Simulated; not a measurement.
Abridged output of a molecular run:

```
Functional definition: HF
3123 factors; integrals over basis functions are off by at most 1.4e-3 eV
mean field evaluation 1: about -19341.9590 eV, gradient 5.0e1 eV
mean field evaluation 2: about -19342.4070 eV, gradient 5.0e1 eV
mean field evaluation 4: about -19349.5581 eV, gradient 6.1e0 eV
mean field evaluation 8: about -19349.6844 eV, gradient 3.2e-1 eV
mean field -19349.68488078 eV, -711.0878036811 hartree, gradient 1.6e-6 eV, S^2 0.000000; 0 other end points of the search recorded, 0 dependent functions left out
13 core orbitals not correlated: weight in the atoms' cores, before any rotation towards them, 1.000 or more for the frozen orbitals, at most 0.000 for the correlated occupied ones
reference -19349.68488078 eV, -711.0878036811 hartree; 28, 28 occupied and 501, 501 virtual orbitals, 3123 factors
second order -43.20840152 eV of doubles, -0.00000000 eV of singles
cycle   1  -44.76782336 eV  change    -1.6e0 eV  update   1.3e-1
cycle   2  -45.82094915 eV  change    -1.1e0 eV  update   3.5e-2
cycle   3  -45.97983989 eV  change   -1.6e-1 eV  update   1.4e-2
cycle   4  -45.97496296 eV  change    4.9e-3 eV  update   3.1e-3
cycle   5  -45.97528694 eV  change   -3.2e-4 eV  update   1.1e-3
cycle   6  -45.97553945 eV  change   -2.5e-4 eV  update   2.9e-4
cycle   7  -45.97544067 eV  change    9.9e-5 eV  update   1.1e-4
cycle   8  -45.97543089 eV  change    9.8e-6 eV  update   3.6e-5
perturbative correction -1.89778982 eV, -0.0697424897 hartree
Total energy: -19397.55810150 eV, -712.8471120929 hartree
```

Its atoms:

```xyz
27

C    -0.398   -3.041   -0.651
C    -0.413   -2.415   -2.036
C    -0.207   -0.904   -2.037
C     1.179   -0.485   -1.583
S     1.497    1.291   -1.655
C     0.298    1.939   -0.470
C     0.465    1.447    0.955
C    -0.512    2.108    1.915
C    -0.365    1.605    3.341
H    -0.612   -4.111   -0.699
H    -1.153   -2.581   -0.006
H     0.571   -2.926   -0.159
H    -1.372   -2.634   -2.517
H     0.354   -2.885   -2.662
H    -0.962   -0.444   -1.390
H    -0.377   -0.505   -3.042
H     1.938   -0.915   -2.244
H     1.400   -0.847   -0.577
H     0.446    3.022   -0.516
H    -0.717    1.748   -0.831
H     1.494    1.631    1.280
H     0.320    0.361    0.992
H    -0.365    3.194    1.890
H    -1.537    1.933    1.567
H    -1.072    2.093    4.015
H     0.642    1.794    3.722
H    -0.541    0.527    3.398
```

Question: Which basis set was used?
A. cc-pV(D+d)Z
B. def2-SVP
C. def2-SVPD
D. def2-TZVPP

Answer: D. It gives 542 functions.

Question: Write the keys of the input that set method, charge and spin (a neutral closed shell needs none for the last two).

Answer: 
```yaml
correlation: {method: ccsd_t}
```

Wall-clock times of runs on this molecule (27 atoms): CCSD(T)/def2-SVP single point, 16 s; CCSD(T)/def2-TZVPP single point, 2.5 min. They ran on one NVIDIA H100 GPU, with 5 threads of AMD EPYC 7R13. The hosts and some GPUs were shared, so the times are rough. The program was a development build.
